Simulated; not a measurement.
Reactions of C$_{3}$H$_{9}$NSi, SMILES `CC([SiH3])C=N`.

Gas-phase electronic energies from the program, PBE0-D4/def2-TZVP geometries. CCSD(T)/CBS adds triple-zeta CCSD(T) − MP2 to the extrapolated MP2 energy (def2 sets, frozen cores). This one scheme is used for every species. DFT in def2-TZVPP. B3LYP here is the variant with VWN-RPA as its local correlation; programs differ in this. def2 core potentials past Kr. For In outer-core shells are correlated without core-valence functions, which leaves a few kJ/mol of doubt a bond. One conformer a species, not always the lowest.

```
                                                                    reaction  B3LYP-D4 (eV)  CCSD/CBS(def2) (eV)
                           `CC([SiH3])C=N` + `CCS` → `CC(C)S` + `N=CC[SiH3]`          -0.11                -0.13
                                 `CC([SiH3])C=N` + H–F → `N=CF` + `CC[SiH3]`           0.05                 0.19
                              `CC([SiH3])C=N` + CH₃OH → `COC=N` + `CC[SiH3]`          -0.38                -0.28
                               `CC([SiH3])C=N` + H–F → `CC(F)[SiH3]` + `C=N`           0.68                 0.80
`CC([SiH3])C=N` + `[CH3][In]([OH])[F]` → `C[O][In]([CH3])[F]` + `N=CC[SiH3]`           0.44                 0.51
```

Q: Give the CCSD(T)/CBS values in the same order. (Best estimate.)

A: Computed: -0.13, 0.22, -0.28, 0.84, 0.53 eV.

Largest T1 diagnostic: 0.016, for `[CH3][In]([OH])[F]`.

Wall times of runs on species here (2 to 14 atoms): PBE0-D4/def2-TZVPP single point (13 runs), 0.15 to 4.3 s each; PBE0-D4/def2-TZVP vibrational analysis (12 runs), 1.2 s to 3.2 min each. They ran on 2 to 4 threads of various Arm Neoverse and Intel Xeon processors (where recorded). Some hosts were shared, so the times are rough. The program was a development build.
